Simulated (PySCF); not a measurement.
Isomers of C5H7N3S.

All values: PBE0/pcSseg-1 (PySCF) at GFN2-xTB geometries, gas phase, one conformer each.

**Question.** Rank by dipole moment, highest first.
A. `[CH3:1][S:2][c:3]1[n:4][cH:5][c:6]([CH3:7])[n:8][n:9]1` with C1–S2–C3–N4 180°
B. `[CH2:1]=[CH:2][n:3]1[n:4][cH:5][c:6]([S:7][CH3:8])[n:9]1` with C1–C2–N3–N4 180°, C5–C6–S7–C8 180°
C. `[CH3:1][S:2][c:3]1[cH:4][c:5]([CH3:6])[n:7][n:8][n:9]1` with C1–S2–C3–C4 180°
D. `[CH3:1][S:2][c:3]1[cH:4][n:5][c:6]([CH3:7])[n:8][n:9]1` with C1–S2–C3–C4 180°
E. `[CH3:1]/[CH:2]=[N:3]/[c:4]1[s:5][n:6][cH:7][c:8]1[NH2:9]` with C2–N3–C4–S5 4°

**Answer.** C (3.73 D), E (3.02 D), A (1.64 D), B (1.32 D), D (0.97 D).

**Question.** Rank by the lowest Hirshfeld charge on any atom, lowest value first.
A. `[CH3:1][S:2][c:3]1[n:4][cH:5][c:6]([CH3:7])[n:8][n:9]1` with C1–S2–C3–N4 180°
B. `[CH3:1]/[CH:2]=[N:3]/[c:4]1[s:5][n:6][cH:7][c:8]1[NH2:9]` with C2–N3–C4–S5 4°
C. `[CH2:1]=[CH:2][n:3]1[n:4][cH:5][c:6]([S:7][CH3:8])[n:9]1` with C1–C2–N3–N4 180°, C5–C6–S7–C8 180°
D. `[CH3:1][S:2][c:3]1[cH:4][n:5][c:6]([CH3:7])[n:8][n:9]1` with C1–S2–C3–C4 180°

**Answer.** B (-0.194 e), A (-0.157 e), D (-0.143 e), C (-0.123 e).

All values together:

| SMILES | μ (D) | HOMO (eV) | LUMO (eV) | lowest IAO charge (e) | highest IAO charge (e) | lowest Hirshfeld charge (e) | highest Hirshfeld charge (e) |
| --- | --- | --- | --- | --- | --- | --- | --- |
| CSc1cc(C)nnn1 | 3.73 | -6.94 | -1.72 | -0.497 (C) | +0.191 (S) | -0.117 (N) | +0.079 (C) |
| CSc1cnc(C)nn1 | 0.97 | -6.80 | -1.92 | -0.496 (C) | +0.230 (C) | -0.143 (N) | +0.118 (C) |
| C=Cn1ncc(SC)n1 | 1.32 | -6.30 | -1.11 | -0.499 (C) | +0.182 (S/H) | -0.123 (N) | +0.095 (N) |
| C/C=N/c1sncc1N | 3.02 | -5.96 | -1.57 | -0.502 (N) | +0.418 (S) | -0.194 (N) | +0.135 (H) |
| CSc1ncc(C)nn1 | 1.64 | -6.78 | -1.92 | -0.502 (C) | +0.209 (S) | -0.157 (N) | +0.085 (C) |

Conformers: `[CH3:1][S:2][c:3]1[cH:4][c:5]([CH3:6])[n:7][n:8][n:9]1` with C1–S2–C3–C4 180°; `[CH3:1][S:2][c:3]1[cH:4][n:5][c:6]([CH3:7])[n:8][n:9]1` with C1–S2–C3–C4 180°; `[CH2:1]=[CH:2][n:3]1[n:4][cH:5][c:6]([S:7][CH3:8])[n:9]1` with C1–C2–N3–N4 180°, C5–C6–S7–C8 180°; `[CH3:1]/[CH:2]=[N:3]/[c:4]1[s:5][n:6][cH:7][c:8]1[NH2:9]` with C2–N3–C4–S5 4°; `[CH3:1][S:2][c:3]1[n:4][cH:5][c:6]([CH3:7])[n:8][n:9]1` with C1–S2–C3–N4 180°.

Time and hardware: 5 timed runs behind this (PBE0/pcSseg-1 NMR shielding; inputs of 16 atoms) took 25 s to 2 min of wall time each (median 38 s), on one thread of various AMD EPYC, Arm Neoverse and Intel Xeon processors (where recorded). Some hosts were shared with other jobs, which can slow a run.
